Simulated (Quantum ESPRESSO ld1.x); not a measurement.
I5+, 48 electrons, occupied as [Kr] 4d10 5s2. Method: scalar-relativistic Kohn-Sham, LDA (Slater exchange, VWN5 correlation), spin-polarised, spherical densities, point nucleus; computed with ld1.x of Quantum ESPRESSO 7.5.

Unscreened Slater integrals over Kohn-Sham orbitals (hartree). They are taken over the spin-up orbitals.

F0(5s,5s): 0.51711
F0(5s,4d): 0.62375
G2(5s,4d): 0.082415
F0(5s,4p): 0.63707
G1(5s,4p): 0.050451
F0(5s,4s): 0.64266
G0(5s,4s): 0.034958
F0(4d,4d): 0.99246
F2(4d,4d): 0.50315
F4(4d,4d): 0.33425
F0(4d,4p): 1.0576
F2(4d,4p): 0.53811
G1(4d,4p): 0.68515
G3(4d,4p): 0.42481
F0(4d,4s): 1.0867
G2(4d,4s): 0.52311
F0(4p,4p): 1.1378
F2(4p,4p): 0.59674
F0(4p,4s): 1.1743
G1(4p,4s): 0.79852
F0(4s,4s): 1.2152

Time and hardware: the calculation behind this took 0.75 s of wall time on one thread of Intel Xeon at 2.6 GHz. The host was shared with other jobs.
